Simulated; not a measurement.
`CO[SiH](N)Cl` + `C[SiH2]N` → `N[SiH2][SiH](N)Cl` + `COC`  (formal exchange of groups at the Si–O bond)

Isolated molecules relaxed with PBE0-D4/def2-TZVP; ΔE leaves out vibrations. CBS: MP2 limit from def2 TZ/QZ plus the TZ coupled-cluster correction, frozen cores. Functionals use def2-TZVPP. One conformer a species, not always the lowest.

```json
{"level": "r2SCANh", "ΔE (eV)": "2.05"}
{"level": "HF/def2-TZVPP", "ΔE (eV)": "2.17"}
```

Task: What does CCSD(T)/CBS give? (Estimate.)

Result: the program gave: +2.08 eV. The listed levels differ from it by -0.03, 0.09 eV.

Largest T1 diagnostic among the species: 0.011.

From r2SCAN to r2SCAN0 (25 % exact exchange), in def2-TZVPP and without D4, ΔE moves by +0.05 eV. At CCSD(T), def2-SVP lies −0.29 eV from the extrapolated value and def2-TZVPP −0.03 eV.

CCSD(T)/CBS has its own doubt, a few kJ/mol and more with outer-core shells, so smaller differences from it don't rank the levels.

Wall times of runs on species here: PBE0-D4/def2-TZVP vibrational analysis (4 runs), 36 s to 2.7 min each. They ran on 2 to 4 threads of Arm Neoverse V1 or Arm Neoverse V2 (where recorded). Some shared hosts; development build.
